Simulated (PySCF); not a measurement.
Isomers of C8H14OSi, mass 154.081 u with the commonest isotopes. Computed with PBE0/pcSseg-1 in PySCF (dipole) on a GFN2-xTB geometry, gas phase. One conformer each, none proved a minimum here; rigid rotors.

Question: Order these by radius of gyration √(Σ m r²/M), smallest first.
A. `[CH2:1]=[C:2](/[CH:3]=[CH:4]\[O:5]/[CH:6]=[CH:7]/[CH3:8])[SiH2:9][CH3:10]` with C1–C2–C3–C4 -177°, C3–C4–O5–C6 178°, C4–O5–C6–C7 180°, C1–C2–Si9–C10 -3°
B. `[O:1]=[CH:2][C@@H:3]1[CH2:4][SiH2:5][C@H:6]([CH:7]2[CH2:8][CH2:9]2)[CH2:10]1` with O1–C2–C3–C4 3°, Si5–C6–C7–C8 156°, C2–C3–C4–Si5 -156°, C3–C4–Si5–C6 10°, C4–Si5–C6–C7 140°, C6–C7–C8–C9 -109°
C. `[CH2:1]=[C:2]([CH3:3])[C@@H:4]1[CH:5]=[C:6]([O:7][CH3:8])[CH2:9][SiH2:10]1` with C1–C2–C4–C5 -135°, C5–C6–O7–C8 -1°
D. `[CH2:1]=[CH:2][C@@:3]([CH:4]=[O:5])([CH2:6][SiH3:7])[C:8](=[CH2:9])[CH3:10]` with C1–C2–C3–C4 169°, C2–C3–C4–O5 3°, C2–C3–C6–Si7 -56°, C2–C3–C8–C9 -120°
E. `[O:1]=[C:2](/[CH:3]=[CH:4]/[CH:5]1[CH2:6][CH2:7]1)[CH2:8][CH2:9][SiH3:10]` with O1–C2–C3–C4 -1°, C3–C4–C5–C6 -147°, O1–C2–C8–C9 -17°, C2–C8–C9–Si10 43°
F. `[CH3:1][C:2]#[C:3][SiH2:4][O:5][CH2:6]/[CH:7]=[CH:8]/[CH2:9][CH3:10]` with C3–Si4–O5–C6 -57°, Si4–O5–C6–C7 179°, O5–C6–C7–C8 125°, C7–C8–C9–C10 118°

Answer: D (2.258 Å), C (2.373 Å), B (2.538 Å), A (2.723 Å), E (2.988 Å), F (3.355 Å).

Question: Order these by rotational constant B, smallest first.
A. `[CH3:1][C:2]#[C:3][SiH2:4][O:5][CH2:6]/[CH:7]=[CH:8]/[CH2:9][CH3:10]` with C3–Si4–O5–C6 -57°, Si4–O5–C6–C7 179°, O5–C6–C7–C8 125°, C7–C8–C9–C10 118°
B. `[CH2:1]=[C:2](/[CH:3]=[CH:4]\[O:5]/[CH:6]=[CH:7]/[CH3:8])[SiH2:9][CH3:10]` with C1–C2–C3–C4 -177°, C3–C4–O5–C6 178°, C4–O5–C6–C7 180°, C1–C2–Si9–C10 -3°
C. `[O:1]=[C:2](/[CH:3]=[CH:4]/[CH:5]1[CH2:6][CH2:7]1)[CH2:8][CH2:9][SiH3:10]` with O1–C2–C3–C4 -1°, C3–C4–C5–C6 -147°, O1–C2–C8–C9 -17°, C2–C8–C9–Si10 43°
D. `[CH2:1]=[C:2]([CH3:3])[C@@H:4]1[CH:5]=[C:6]([O:7][CH3:8])[CH2:9][SiH2:10]1` with C1–C2–C4–C5 -135°, C5–C6–O7–C8 -1°
E. `[O:1]=[CH:2][C@@H:3]1[CH2:4][SiH2:5][C@H:6]([CH:7]2[CH2:8][CH2:9]2)[CH2:10]1` with O1–C2–C3–C4 3°, Si5–C6–C7–C8 156°, C2–C3–C4–Si5 -156°, C3–C4–Si5–C6 10°, C4–Si5–C6–C7 140°, C6–C7–C8–C9 -109°
F. `[CH2:1]=[CH:2][C@@:3]([CH:4]=[O:5])([CH2:6][SiH3:7])[C:8](=[CH2:9])[CH3:10]` with C1–C2–C3–C4 169°, C2–C3–C4–O5 3°, C2–C3–C6–Si7 -56°, C2–C3–C8–C9 -120°

Answer: A (319.8 MHz), C (400.7 MHz), B (571.1 MHz), E (636.0 MHz), D (797.0 MHz), F (855.1 MHz).

Question: Order these by dipole moment, largest first.
A. `[CH2:1]=[CH:2][C@@:3]([CH:4]=[O:5])([CH2:6][SiH3:7])[C:8](=[CH2:9])[CH3:10]` with C1–C2–C3–C4 169°, C2–C3–C4–O5 3°, C2–C3–C6–Si7 -56°, C2–C3–C8–C9 -120°
B. `[CH2:1]=[C:2]([CH3:3])[C@@H:4]1[CH:5]=[C:6]([O:7][CH3:8])[CH2:9][SiH2:10]1` with C1–C2–C4–C5 -135°, C5–C6–O7–C8 -1°
C. `[O:1]=[C:2](/[CH:3]=[CH:4]/[CH:5]1[CH2:6][CH2:7]1)[CH2:8][CH2:9][SiH3:10]` with O1–C2–C3–C4 -1°, C3–C4–C5–C6 -147°, O1–C2–C8–C9 -17°, C2–C8–C9–Si10 43°
D. `[O:1]=[CH:2][C@@H:3]1[CH2:4][SiH2:5][C@H:6]([CH:7]2[CH2:8][CH2:9]2)[CH2:10]1` with O1–C2–C3–C4 3°, Si5–C6–C7–C8 156°, C2–C3–C4–Si5 -156°, C3–C4–Si5–C6 10°, C4–Si5–C6–C7 140°, C6–C7–C8–C9 -109°
E. `[CH3:1][C:2]#[C:3][SiH2:4][O:5][CH2:6]/[CH:7]=[CH:8]/[CH2:9][CH3:10]` with C3–Si4–O5–C6 -57°, Si4–O5–C6–C7 179°, O5–C6–C7–C8 125°, C7–C8–C9–C10 118°

Answer: C (5.12 D), D (2.71 D), A (2.55 D), E (2.05 D), B (1.04 D).

```json
{"SMILES": "O=C(/C=C/C1CC1)CC[SiH3]", "point group": "C1", "Ia (u·Å²)": "143.63", "Ib (u·Å²)": "1261.26", "Ic (u·Å²)": "1345.52", "κ": "-0.98", "μa (D)": "4.35", "μb (D)": "2.70", "μc (D)": "0.27"}
{"SMILES": "C=C[C@@](C=O)(C[SiH3])C(=C)C", "point group": "C1", "Ia (u·Å²)": "342.59", "Ib (u·Å²)": "591.00", "Ic (u·Å²)": "638.22", "κ": "-0.81", "μa (D)": "1.15", "μb (D)": "2.09", "μc (D)": "0.92"}
{"SMILES": "O=C[C@@H]1C[SiH2][C@H](C2CC2)C1", "point group": "C1", "Ia (u·Å²)": "225.99", "Ib (u·Å²)": "794.58", "Ic (u·Å²)": "963.76", "κ": "-0.87", "μa (D)": "2.30", "μb (D)": "0.52", "μc (D)": "1.34"}
{"SMILES": "C=C(C)[C@@H]1C=C(OC)C[SiH2]1", "point group": "C1", "Ia (u·Å²)": "297.25", "Ib (u·Å²)": "634.12", "Ic (u·Å²)": "803.69", "κ": "-0.69", "μa (D)": "0.75", "μb (D)": "0.71", "μc (D)": "0.01"}
{"SMILES": "CC#C[SiH2]OC/C=C/CC", "point group": "C1", "Ia (u·Å²)": "174.51", "Ib (u·Å²)": "1580.45", "Ic (u·Å²)": "1713.06", "κ": "-0.98", "μa (D)": "0.74", "μb (D)": "1.78", "μc (D)": "0.71"}
{"SMILES": "C=C(/C=C\\O/C=C/C)[SiH2]C", "point group": "near Cs", "Ia (u·Å²)": "263.69", "Ib (u·Å²)": "884.93", "Ic (u·Å²)": "1135.96", "κ": "-0.83", "μa (D)": "1.69", "μb (D)": "1.13", "μc (D)": "0.00"}
```

Run times: 6 timed runs behind this (PBE0/pcSseg-1 NMR shielding; inputs of 24 atoms) needed 70 s to 3.2 min of wall time each (median 1.9 min), on one thread of various Arm Neoverse and Intel Xeon processors. The hosts were shared with other jobs.
